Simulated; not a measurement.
Correlation energies from several functionals, in hartree. Species: Li [He] 2s1; Mc [Rn] 5f14 6d10 7s2 7p3; Mo [Kr] 4d5 5s1; Os3+ [Xe] 4f14 5d5; Tc2+ [Kr] 4d5. All-electron calculation, non-relativistic Kohn-Sham, exchange-only LDA, spin-polarised, spherical densities, point nucleus. Program: a radial shooting solver on a logarithmic mesh with Libxc functionals. Every spin shell is full or empty, so the densities are truly spherical. Functionals are evaluated on that one density, not self-consistently.

functional	Li	Mc	Mo	Os3+	Tc2+
PW92	-0.14961	-12.514	-3.8107	-7.6514	-3.8566
VWN5	-0.15028	-12.562	-3.8283	-7.6839	-3.8745
PBE	-0.050541	-7.6138	-2.0764	-4.4679	-2.1034
PBEsol	-0.063937	-8.4569	-2.3647	-5.0058	-2.3911
LYP	-0.053426	-6.3888	-1.9968	-3.9613	-2.0246
PW91	-0.056606	-8.1322	-2.2504	-4.8011	-2.2805
AM05	-0.13059	-11.881	-3.5382	-7.2088	-3.5837
OP (B88)	-0.061564	-6.3040	-1.9269	-3.8796	-1.9586
revTPSS	-0.051793	-7.6583	-2.1002	-4.4988	-2.1293
SCAN	-0.045711	-7.6689	-2.0843	-4.5035	-2.0976
r2SCAN	-0.045752	-7.6707	-2.1020	-4.5178	-2.1126
B95	-0.053408	-9.5371	-2.5000	-5.5486	-2.5469
Tao-Mo	-0.034160	-7.4805	-1.9932	-4.3647	-2.0223

Timing: 5 timed runs behind this took 0.06 to 0.34 s of wall time each (median 0.19 s), on one thread (processor not recorded).
